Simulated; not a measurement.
Hf4+, configuration [Kr] 4d10 4f14 5s2 5p5 5d1 (not the ground configuration). All-electron calculation, scalar-relativistic Kohn-Sham, XLYP, spin-polarised, spherical densities, finite nucleus; open shells are filled with parallel spins first (spin-orbit coupling, left out, can overturn this in heavy ions); Fermi nuclear charge, rms radius 5.347 fm. Program: a radial shooting solver on a logarithmic mesh with Libxc functionals.

Local quantities along the radius. ELF = 1/(1 + alpha^2) is the electron localisation function; alpha = (tau - tau_W)/tau_unif compares the Pauli kinetic energy density with that of the uniform gas (summed over spins); -r V(r) is the screened charge that the Kohn-Sham potential of spin up presents (atomic units). tau is taken from the large components.

| r (bohr) | ELF | alpha | -r V(r) |
|---|---|---|---|
| 0.0009274 | 0.999 | 0.02322 | 71.65 |
| 0.001071 | 0.999 | 0.02371 | 71.59 |
| 0.001237 | 0.999 | 0.02437 | 71.51 |
| 0.001429 | 0.999 | 0.02525 | 71.43 |
| 0.00165 | 0.999 | 0.02638 | 71.33 |
| 0.001905 | 0.999 | 0.02783 | 71.21 |
| 0.0022 | 0.999 | 0.02968 | 71.08 |
| 0.002541 | 0.999 | 0.03203 | 70.93 |
| 0.002935 | 0.999 | 0.03503 | 70.75 |
| 0.003389 | 0.998 | 0.03889 | 70.55 |
| 0.003914 | 0.998 | 0.04392 | 70.32 |
| 0.004521 | 0.997 | 0.05054 | 70.05 |
| 0.005221 | 0.996 | 0.05941 | 69.75 |
| 0.006029 | 0.995 | 0.07152 | 69.40 |
| 0.006963 | 0.992 | 0.08841 | 69.01 |
| 0.008042 | 0.988 | 0.1125 | 68.56 |
| 0.009287 | 0.979 | 0.1478 | 68.06 |
| 0.01073 | 0.961 | 0.2007 | 67.48 |
| 0.01239 | 0.927 | 0.2813 | 66.84 |
| 0.01431 | 0.859 | 0.4050 | 66.12 |
| 0.01652 | 0.741 | 0.5905 | 65.31 |
| 0.01908 | 0.582 | 0.8483 | 64.40 |
| 0.02204 | 0.432 | 1.148 | 63.39 |
| 0.02545 | 0.344 | 1.380 | 62.27 |
| 0.02939 | 0.336 | 1.406 | 61.03 |
| 0.03394 | 0.404 | 1.214 | 59.68 |
| 0.0392 | 0.528 | 0.9451 | 58.20 |
| 0.04527 | 0.653 | 0.7290 | 56.59 |
| 0.05228 | 0.728 | 0.6107 | 54.82 |
| 0.06038 | 0.739 | 0.5941 | 52.91 |
| 0.06917 | 0.682 | 0.6829 | 50.96 |
| 0.07989 | 0.546 | 0.9120 | 48.75 |
| 0.09226 | 0.397 | 1.233 | 46.40 |
| 0.1066 | 0.344 | 1.383 | 43.92 |
| 0.1231 | 0.423 | 1.169 | 41.36 |
| 0.1421 | 0.583 | 0.8464 | 38.71 |
| 0.1641 | 0.702 | 0.6511 | 35.97 |
| 0.1895 | 0.722 | 0.6208 | 33.17 |
| 0.2189 | 0.612 | 0.7962 | 30.34 |
| 0.2528 | 0.382 | 1.273 | 27.48 |
| 0.292 | 0.258 | 1.697 | 24.63 |
| 0.3372 | 0.357 | 1.342 | 21.88 |
| 0.3894 | 0.578 | 0.8550 | 19.23 |
| 0.4497 | 0.699 | 0.6555 | 16.66 |
| 0.5194 | 0.702 | 0.6516 | 14.29 |
| 0.5998 | 0.615 | 0.7910 | 12.21 |
| 0.6927 | 0.471 | 1.060 | 10.46 |
| 0.8 | 0.359 | 1.335 | 9.017 |
| 0.9239 | 0.353 | 1.353 | 7.865 |
| 1.067 | 0.437 | 1.135 | 6.966 |
| 1.232 | 0.528 | 0.9447 | 6.261 |
| 1.423 | 0.550 | 0.9036 | 5.713 |
| 1.644 | 0.479 | 1.042 | 5.300 |
| 1.898 | 0.328 | 1.431 | 4.997 |
| 2.192 | 0.166 | 2.244 | 4.780 |
| 2.532 | 0.065 | 3.808 | 4.637 |
| 2.924 | 0.022 | 6.690 | 4.543 |
| 3.377 | 0.007 | 12.17 | 4.480 |
| 3.9 | 0.002 | 24.28 | 4.400 |
| 4.504 | 0.000 | 57.40 | 4.222 |
| 5.201 | 0.000 | 168.9 | 4.134 |

On this mesh the ELF has minima near r = 0.029, 0.11, 0.29, 0.92 bohr, which separate the shells, and maxima near 0.060 (0.74), 0.19 (0.72), 0.52 (0.70), 1.4 (0.55).

Timing: the calculation behind this took 0.27 s (wall time) on one thread of AMD EPYC 7R43. The host was shared with other jobs, which can slow a run.
